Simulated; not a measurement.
Reactions of `OC1=NC[SiH]1[AlH2]`.

Computed with an electronic-structure code on PBE0-D4/def2-TZVP structures; ΔE is electronic, products minus reactants. CCSD(T)/CBS is the MP2 limit (def2-TZVPP, def2-QZVPP) plus CCSD(T) − MP2 in def2-TZVPP, frozen cores. This one scheme is used for every species, atoms too. Double bonds are as drawn, so ΔE can hold a change between cis and trans. Open shells (•) are unrestricted, without spin–orbit coupling. Spin–orbit coupling would lower the free atoms: a little for Al, C, O, Si. For Se outer-core shells are correlated without core-valence functions, so the limit isn't a true one: a few kJ/mol of doubt a bond, and 10 to 20 or more in all where bonds break to atoms. Scalar relativity is left out up to krypton. Each species was taken in one conformer, which may not be the lowest. Close contacts that the SMILES don't draw, and that count in the energies: S···Si 2.59 Å in `C1[SiH2]CS1`; S···Al 2.51 Å in `[AlH2][SiH]1CSC1`.

**Question.** Order these by ΔE at CCSD(T)/CBS, lowest first. (An estimate is asked.)
A. `OC1=NC[SiH]1[AlH2]` → Al• + 2 C• + 6 H• + N• + O• + Si•
B. `OC1=NC[SiH]1[AlH2]` + `C=C(C)Cl` → `C/C(Cl)=[CH]\[AlH2]` + `OC1=NC[SiH2]1`
C. `OC1=NC[SiH]1[AlH2]` + `C1[SiH2]CS1` → `[AlH2][SiH]1CSC1` + `OC1=NC[SiH2]1`
D. `OC1=NC[SiH]1[AlH2]` + ethylmethylamine → `CC[N](C)[AlH2]` + `OC1=NC[SiH2]1`
E. `OC1=NC[SiH]1[AlH2]` + `F[SiH3]` → `F[SiH2][AlH2]` + `OC1=NC[SiH2]1`
F. `OC1=NC[SiH]1[AlH2]` + `C/N=C/[SeH]` → `C/N=C\[Se][AlH2]` + `OC1=NC[SiH2]1`
G. `OC1=NC[SiH]1[AlH2]` + `N[SiH2][SiH3]` → `[AlH2][NH][SiH2][SiH3]` + `OC1=NC[SiH2]1`

**Answer.** F (-28.5 kcal/mol), G (-25.1 kcal/mol), D (-20.9 kcal/mol), C (-8.8 kcal/mol), B (-2.7 kcal/mol), E (+4.1 kcal/mol), A (+1014.2 kcal/mol).

Largest T1 diagnostic: 0.018, for Al•.

Wall-clock times of runs on species here (5 to 15 atoms): PBE0-D4/def2-TZVPP single point (14 runs), 0.55 to 7.5 s each on 2 to 4 threads; CCSD(T)/def2-TZVPP single point (14 runs), 1.4 s to 8.3 min each on 2 to 4 threads, plus one NVIDIA H100 GPU for one of the runs. They ran on various AMD EPYC, Arm Neoverse and Intel Xeon processors (where recorded). Some hosts and some GPUs were shared, so the times are rough. The program was a development build.
